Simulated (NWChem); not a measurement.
```
               SMILES  formula  geometry optimised at
-  ------------------  -------  ---------------------
A          S[SiH](S)O  SiH4S2O          PBE0/def2-SVP
B              ClBC#C  C2H2BCl          PBE0/def2-SVP
C  [O+]#[C-]->[Cu][F]    CCuFO          PBE0/def2-SVP
D       [NH2][Mg][OH]   MgNH3O          PBE0/def2-SVP
```

### Question
Rank by dipole moment, lowest first, as NWChem gives it at TPSS/aug-pcseg-1. Flexible species stand in one conformer each, which need not be the lowest.

### Answer
D (0.33 D), B (1.56 D), A (2.49 D), C (3.95 D)
